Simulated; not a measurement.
[Mo(1,7-C2B9H11)(CO)3]2- (C₅H₁₁B₉MoO₃²⁻), 29 atoms. Hardware: 2 threads of AMD EPYC 7R13 on a shared host and a share (18 GiB) of an NVIDIA H100 80GB HBM3.

In the def2 sets Mo takes a core potential; there is no spin–orbit coupling. Correlated methods freeze 17 core orbitals; core or outer-core shells of Mo are correlated, in sets that lack core-valence functions. Single mean-field runs in def2-TZVP are fitted with def2-universal-jkfit. A multiply charged anion in the gas phase is held together partly by the finite basis.

How many basis functions does each of these runs have, and roughly what does it cost? r2SCAN-D4/def2-SVP, charge -2 singlet, relaxation, 6 steps; r2SCAN-D4/def2-TZVP, charge -2 singlet, energy, from earlier orbitals; CCSD(T)/def2-SVP, charge -2 singlet, energy, from earlier orbitals; HF/STO-3G, charge -2 singlet, energy; PBE-D4/def2-SVP, charge -2 singlet, energy, from earlier orbitals; PBE-D4/def2-TZVP, charge -2 singlet, energy and forces, from earlier orbitals; BHLYP-D4/def2-TZVP, charge -2 singlet, energy, from earlier orbitals; PBE0-D4/def2-TZVP, charge -2 singlet, energy, from earlier orbitals; PBE0-D4/def2-SVP, charge -2 singlet, energy, from earlier orbitals; MP2/def2-TZVP, charge -2 singlet, energy, from earlier orbitals.

Other jobs shared the machine, so times can vary by a factor of up to 3.

```csv
run,functions,fitting or Cholesky vectors,wall time,peak host memory (GiB)
"HF/STO-3G, charge -2 singlet, energy",123,1709,1.7 s,0.8
"PBE-D4/def2-SVP, charge -2 singlet, energy, from earlier orbitals",324,3546,2.9 s,1
"PBE0-D4/def2-SVP, charge -2 singlet, energy, from earlier orbitals",324,3585,3 s,1
"BHLYP-D4/def2-TZVP, charge -2 singlet, energy, from earlier orbitals",633,1734,3.6 s,1
"r2SCAN-D4/def2-TZVP, charge -2 singlet, energy, from earlier orbitals",633,1734,4.6 s,1.1
"PBE-D4/def2-TZVP, charge -2 singlet, energy and forces, from earlier orbitals",633,1734,5.5 s,1.1
"MP2/def2-TZVP, charge -2 singlet, energy, from earlier orbitals",633,4225,6 s,1.3
"PBE0-D4/def2-TZVP, charge -2 singlet, energy, from earlier orbitals",633,1734,6 s,1
"r2SCAN-D4/def2-SVP, charge -2 singlet, relaxation, 6 steps",324,3546,22 s,1.1
"CCSD(T)/def2-SVP, charge -2 singlet, energy, from earlier orbitals",324,3292,28 s,1.7
```
